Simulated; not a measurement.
All-electron atom: Pm+ in [Xe] 4f5 6s0.5 5f0.5 (fractional occupations, a model configuration).

Calculated with a radial shooting solver on a logarithmic mesh with Libxc functionals: Dirac Kohn-Sham, HCTH/407, spin-unpolarised, spherical densities, finite nucleus; open shells fill j = l - 1/2 first; Fermi nuclear charge, rms radius 4.962 fm.

Energy parts (eV):
part                      energy
total                 -272991.93
kinetic                295118.79
electron-nucleus      -667410.84
Hartree                105716.94
exchange-correlation    -6416.82

Orbitals (lengths in bohr, moments of r in powers of bohr; <r^-3> diverges for s and p1/2):
orbital,occ.,eigenvalue (eV),<r^-3>,<r>,small-component weight
1s1/2,2,-44970.40,-,0.02319,5.13e-02
2s1/2,2,-7323.052,-,0.09847,1.12e-02
2p1/2,2,-6938.670,-,0.08243,1.13e-02
2p3/2,4,-6378.464,8412,0.08895,1.05e-02
3s1/2,2,-1604.180,-,0.2601,3.51e-03
3p1/2,2,-1438.909,-,0.2496,3.45e-03
3p3/2,4,-1326.080,1745,0.2622,3.24e-03
3d3/2,4,-1038.302,290.4,0.2336,3.13e-03
3d5/2,6,-1013.786,261.2,0.2375,3.06e-03
4s1/2,2,-325.4986,-,0.5925,1.10e-03
4p1/2,2,-262.4725,-,0.6075,1.03e-03
4p3/2,4,-237.8204,382.1,0.6360,9.56e-04
4d3/2,4,-133.9533,53.27,0.6811,8.00e-04
4d5/2,6,-129.5598,47.33,0.6913,7.81e-04
4f5/2,5,-10.7441,5.747,1.021,4.13e-04
4f7/2,0,-10.2609,5.543,1.038,4.04e-04
5s1/2,2,-49.9882,-,1.437,2.31e-04
5p1/2,2,-33.0821,-,1.617,1.82e-04
5p3/2,4,-29.7615,50.83,1.707,1.64e-04
5d3/2,0,-9.0188,2.981,2.726,6.56e-05
5d5/2,0,-8.7801,2.590,2.788,6.26e-05
5f5/2,0.5,-2.1202,0.02698,9.597,4.77e-06
5f7/2,0,-2.1180,0.02854,9.615,4.89e-06
6s1/2,0.5,-9.6495,-,3.926,3.22e-05
6p1/2,0,-6.7739,-,4.788,2.13e-05
6p3/2,0,-6.4594,4.919,4.987,2.00e-05
6f5/2,0,-1.1756,0.02577,14.27,4.39e-06
6f7/2,0,-1.1734,0.02713,14.27,4.50e-06
7s1/2,0,-3.6890,-,8.363,1.07e-05

The highest occupied level is 5f5/2 at -2.120 eV. The configuration is held as typed, so some empty levels lie below it. The density falls to 0.001 e/bohr^3 at r = 4.12 bohr. The electron density at the nucleus is 4.92e+05 e/bohr^3.

Cost: the calculation behind this took 0.29 s of wall time on one thread (processor not recorded).
